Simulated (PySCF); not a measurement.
Excitations are Tamm–Dancoff values on a coarser integration grid. The basis has no diffuse functions, so Rydberg states are missing or too high.

**C$_{10}$H$_{7}$Cl, SMILES `c1ccc2-c1ccccc2Cl` (charge 0, multiplicity 1)**

Level of theory: M06-2X/def2-TZVP // PBE0-D3(BJ)/def2-SVP (PySCF).

- HOMO = -6.88 eV
- dipole moment = 1.99 D
- HOMO–LUMO gap = 5.21 eV
- LUMO = -1.67 eV
- S1 excitation (TDA) = 2.53 eV
- S1 oscillator strength = 0.014
- brightest of the four lowest singlets (TDA) = 5.52 eV
- T1 excitation (TDA) = 2.09 eV
- S1–T1 gap (TDA) = 0.44 eV
- vertical ionisation energy (Delta-SCF) = 7.68 eV
- vertical electron affinity (Delta-SCF) = 0.85 eV
- total energy = -845.4021 Ha
- cost = about 110 core-minutes (a rough figure)

Bonded distances (Å): Cl1–C2 1.741, C2–C3 1.399, C2–C11 1.397, C3–C4 1.394, C3–H12 1.092, C4–C5 1.394, C4–H13 1.095, C5–C6 1.394, C5–H14 1.093, C6–C7 1.390, C6–H15 1.095, C7–C8 1.406, C7–C11 1.494, C8–C9 1.399, C8–H16 1.090, C9–C10 1.405, C9–H17 1.091, C10–C11 1.401, C10–H18 1.088. Angles (°): Cl1–C2–C3 114.2, Cl1–C2–C11 116.4, C3–C2–C11 129.3, C2–C3–C4 128.7, C2–C3–H12 115.0, C4–C3–H12 116.4, C3–C4–C5 130.4, C3–C4–H13 114.3, C5–C4–H13 115.3, C4–C5–C6 127.9, C4–C5–H14 115.9, C6–C5–H14 116.2, C5–C6–C7 129.0, C5–C6–H15 116.0, C7–C6–H15 115.0, C6–C7–C8 124.9, C6–C7–C11 128.6, C8–C7–C11 106.4, C7–C8–C9 108.5, C7–C8–H16 124.8, C9–C8–H16 126.7, C8–C9–C10 109.9, C8–C9–H17 125.3, C10–C9–H17 124.8, C9–C10–C11 108.4, C9–C10–H18 126.6, C11–C10–H18 125.0, C2–C11–C7 126.0, C2–C11–C10 127.2, C7–C11–C10 106.8.
